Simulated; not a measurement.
Sm, 62 electrons, occupied as [Xe] 4f6 6s2. All-electron calculation, Dirac Kohn-Sham, BLYP, spin-unpolarised, spherical densities, finite nucleus; open shells fill j = l - 1/2 first; Fermi nuclear charge, rms radius 5.0819 fm. Program: a radial shooting solver on a logarithmic mesh with Libxc functionals.

Normalised radial functions P(r) = r R(r) (large component), r in bohr:

r,6s1/2
0.001286,0.0143
0.001509,0.0162
0.001757,0.0182
0.002045,0.0205
0.0024,0.0230
0.002794,0.0256
0.003253,0.0284
0.003817,0.0314
0.004444,0.0344
0.005215,0.0374
0.006071,0.0401
0.007068,0.0425
0.008294,0.0444
0.009656,0.0453
0.01124,0.0450
0.01319,0.0431
0.01536,0.0392
0.01802,0.0326
0.02098,0.0236
0.02442,0.0119
0.02866,-0.0032
0.03337,-0.0195
0.03916,-0.0376
0.04558,-0.0537
0.05307,-0.0662
0.06227,-0.0723
0.0725,-0.0685
0.0844,-0.0533
0.09904,-0.0245
0.1153,0.0123
0.1353,0.0543
0.1575,0.0879
0.1834,0.1048
0.2152,0.0946
0.2505,0.0553
0.2916,-0.0073
0.3422,-0.0811
0.3984,-0.1357
0.4676,-0.1529
0.5443,-0.1182
0.6337,-0.0374
0.7436,0.0751
0.8657,0.1761
1.016,0.2420
1.183,0.2436
1.377,0.1793
1.616,0.0512
1.881,-0.1044
2.19,-0.2644
2.57,-0.4085
2.992,-0.5017
3.511,-0.5428
4.087,-0.5276
4.758,-0.4677
5.583,-0.3732
6.5,-0.2731
7.567,-0.1804
8.88,-0.1032
10.34,-0.0536
12.13,-0.0232
14.12,-0.0089

6s1/2: eigenvalue -3.444 eV, 5 radial nodes at r = 0.0278, 0.110, 0.287, 0.670, 1.70 bohr, <r> = 4.31 bohr, 90 % of the charge inside 6.40 bohr.

Cost: the run behind this took 0.2 s of wall time on one thread (processor not recorded).
